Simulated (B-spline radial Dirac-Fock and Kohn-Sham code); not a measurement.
## Pa²⁺: N6-O45O45 lines in intermediate coupling

System: protactinium as Pa²⁺ in the configuration [Rn] 5f2 6d1, inside a Watson sphere of charge -2 and radius 1.8 Å (a model of the Madelung potential; inside it an electron's potential energy is raised by 16.0 eV).

Level of theory: ΔSCF Dirac-Fock with Breit, self-energy and vacuum polarisation, finite nucleus, configuration average; an atomic code on a B-spline grid. The two-hole levels come from diagonalising the Coulomb interaction among the jj configurations; intensities are independent-particle Coulomb rates. Kinetic energies are from the vacuum level. The model has no electron correlation. Open outer shells are spectators and are not coupled to the holes.

| kinetic energy (eV) | J | leading jj holes (weight) | leading LS term (weight) |
| --- | --- | --- | --- |
| 140.8 | 0 | O4O4 (0.95) | ¹S0 (0.62) |
| 146.1 | 2 | O4O4 (0.97) | ³F2 (0.52) |
| 151.5 | 4 | O4O5 (0.98) | ¹G4 (0.90) |
| 152.0 | 1 | O4O5 (1.00) | ³P1 (1.00) |
| 152.9 | 2 | O4O5 (0.97) | ³P2 (0.51) |
| 154.7 | 3 | O4O5 (1.00) | ³F3 (1.00) |
| 156.3 | 0 | O5O5 (0.95) | ³P0 (0.62) |
| 160.0 | 2 | O5O5 (0.99) | ¹D2 (0.49) |
| 161.8 | 4 | O5O5 (0.98) | ³F4 (0.90) |

The intensity is shared as follows: 151.5 eV 34.6 %, 146.1 eV 22.5 %, 140.8 eV 16.3 %, 152.9 eV 7.6 %, 154.7 eV 7.4 %, 152.0 eV 5.6 %, 160.0 eV 3.6 %, 161.8 eV 2.0 %, 156.3 eV 0.5 %.

The strongest line, by its leading LS label ¹G4, lies at 151.5 eV. The mean weight of the leading component is 0.98 in jj and 0.73 in LS coupling, so jj labels describe these levels better.

Values without a named source are computed, but for edge energies of neutral atoms, which are taken from tables.
